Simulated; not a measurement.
(OMe)2Ti(OSiH2)2O (C2H10O5Si2Ti). Total charge 0; triplet. Geometry PBE-D4/def2-SVP, that of the neutral singlet; atoms count from 1.

```xyz
20

Ti    0.321   -0.216   -0.067
O     0.074    0.022   -1.808
C    -0.471    0.492   -3.002
O     1.811   -1.156    0.236
C     2.909   -1.815   -0.321
O     0.361    1.392    0.798
Si   -0.629    2.103    1.949
O    -1.879    1.044    2.315
Si   -2.261   -0.517    1.828
O    -1.137   -1.016    0.689
H     0.158    0.181   -3.866
H    -0.534    1.604   -3.004
H    -1.496    0.086   -3.159
H     2.904   -2.892   -0.039
H     3.861   -1.372    0.050
H     2.909   -1.750   -1.434
H    -1.218    3.369    1.399
H     0.159    2.370    3.197
H    -2.211   -1.424    3.022
H    -3.631   -0.502    1.216
```

At PBE0-D4/def2-TZVP a singlet of charge 0 lies 4.89 eV below the triplet at the same geometry.

(1) Estimate the Mulliken populations from the PBE0/def2-TZVP orbitals of the program.

(2) Where does the spin sit?

(3) And the Mayer bond orders between bonded heavy atoms (over 0.3)?

## Answers

(1) 
| atom | charge (e) | spin (α − β) | d electrons |
| --- | --- | --- | --- |
| Ti1 | 1.34 | 0.84 | 2.29 |
| O2 | -0.51 | 0.26 | – |
| C3 | -0.21 | 0.00 | – |
| O4 | -0.48 | 0.31 | – |
| C5 | -0.21 | -0.01 | – |
| O6 | -0.58 | 0.20 | – |
| Si7 | 0.49 | 0.00 | – |
| O8 | -0.43 | 0.00 | – |
| Si9 | 0.49 | 0.00 | – |
| O10 | -0.58 | 0.20 | – |
| H11 | 0.13 | 0.00 | – |
| H12 | 0.14 | 0.03 | – |
| H13 | 0.14 | 0.03 | – |
| H14 | 0.15 | 0.03 | – |
| H15 | 0.15 | 0.03 | – |
| H16 | 0.13 | 0.00 | – |
| H17 | -0.04 | 0.02 | – |
| H18 | -0.04 | 0.02 | – |
| H19 | -0.04 | 0.02 | – |
| H20 | -0.04 | 0.02 | – |
Mulliken values and Mayer orders depend strongly on the basis.

(2) Summed by element: Ti 0.84, O 0.97, C -0.01, Si 0.00, H 0.19, of 2 unpaired in all. Largest on single atoms: Ti1 0.84, O4 0.31, O2 0.26.

(3) Ti1–O2 0.71 (1.77 Å); Ti1–O4 0.65 (1.79 Å); Ti1–O6 0.69 (1.83 Å); Ti1–O10 0.69 (1.83 Å); O2–C3 1.01 (1.39 Å); O4–C5 1.02 (1.40 Å); O6–Si7 1.20 (1.68 Å); Si7–O8 1.14 (1.68 Å); O8–Si9 1.14 (1.68 Å); Si9–O10 1.20 (1.68 Å).
